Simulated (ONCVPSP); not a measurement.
## Pseudopotential generation for Cu: ONCV, PBEsol, scalar-relativistic.

| Item | Value |
| --- | --- |
| Element | copper |
| Generator | ONCVPSP 4.0.1 |
| Type | optimised norm-conserving Vanderbilt (ONCV) |
| Functional | PBEsol |
| Relativity | scalar-relativistic |
| Frozen core | [Ne] |
| Valence charge | 19 |
| Reference configuration | 3s2 3p6 3d10 4s1 |
| Partial waves | 3s+4s: rc 0.95 bohr, ncon 3, nbas 8, qcut 12.4 1/bohr, 2 projectors; 3p: rc 0.75 bohr, ncon 3, nbas 8, qcut 9.8 1/bohr, 2 projectors, debl 0.9 Ha; 3d: rc 0.90 bohr, ncon 4, nbas 8, qcut 19.6 1/bohr, 1 projector |
| Local potential | polynomial inside 0.60 bohr (lpopt 4, dvloc0 3 Ha) |
| Core correction | polynomial model core, fcfact 0.25 |

In the p channel the program set the typed energies aside and used -2.646, 0.250 Ha.

All-electron outer shells of the reference configuration (PBEsol, scalar-relativistic, ld1.x):

```csv
shell,level (eV),outermost node (bohr),outermost maximum (bohr)
2p,-916.42,–,0.16
3s,-114.40,0.29,0.61
3p,-72.00,0.26,0.62
3d,-5.06,–,0.60
4s,-4.61,0.89,2.27
```

Task: Estimate the cutoffs (Ha) at which the residual kinetic energy of the hardest occupied pseudo-wave falls to 1 and 0.1 mHa per electron.

Result: 131 Ha and 248 Ha.

Task: Does the potential have ghost states?

Result: No bound ghost flagged; no localised positive-energy state flagged.

Its largest configuration-test error is +1.3 meV (3s2 3p6 3d10 4s0). 2 of 4 tests not solved or not reliable.

The ONCVPSP run behind this took 3.7 s of wall time on one thread (processor not recorded).
